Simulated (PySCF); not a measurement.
## Er(CN)3 relaxed at several levels

Computed with PySCF 2.14.0, def2-SVP on the ligands, density fitting, scalar-relativistic core potentials, no spin-orbit coupling, vacuum. Each row is relaxed at its own level from the same template. Distances are means of the shortest metal–ligand contacts, charges and spins Mulliken's; removal energies are rigid, with the ligand's formal charge and no counterpoise, so too large; for an anion taken off a cation in vacuum most of it is the attraction of opposite charges, and multiply charged cations can part far more cheaply with an electron moved from ligand to metal. lcecp potentials hold a fixed number of 4f electrons in the core, out of states, spins and gaps.

```csv
level,basis on the metal,point group,M–CN (Å),charge on M (e),removal of one CN (eV),"strongest infrared band, degenerate modes summed (cm⁻¹)",unstable modes (below −25 cm⁻¹)
BP86,lcecp-1-SVP with ECP57,D3h,2.323,1.21,8.97,2162,"0 (lowest -19 cm⁻¹, within noise)"
```

Q: What does the calculation give for PBE0, lcecp-1-SVP with ECP57?

A: point group: D3h, M–CN (Å): 2.321, charge on M (e): 1.40, removal of one CN (eV): 9.06, strongest infrared band, degenerate modes summed (cm⁻¹): 376, unstable modes (below −25 cm⁻¹): 0.
```xyz
7

Er    0.0000    0.0000    0.0000
C     2.3211    0.0000    0.0000
N     3.4874    0.0000    0.0000
C    -1.1606    2.0101    0.0000
N    -1.7437    3.0202    0.0000
C    -1.1606   -2.0101    0.0000
N    -1.7437   -3.0202    0.0000
```

Members with unstable modes aren't minima as they stand: saddle points kept by symmetry or, where the modes are soft, flat surfaces and noise. One start shape was tried for each, so a minimum needn't be the lowest isomer.

Run times: 8 timed runs behind this (inputs of 7 atoms) took 1.1 to 49 s of wall time each (median 19 s), on 2 threads of Arm Neoverse V1 or Intel Xeon 6975P-C (Granite Rapids). The hosts were shared with other jobs, which can slow a run.
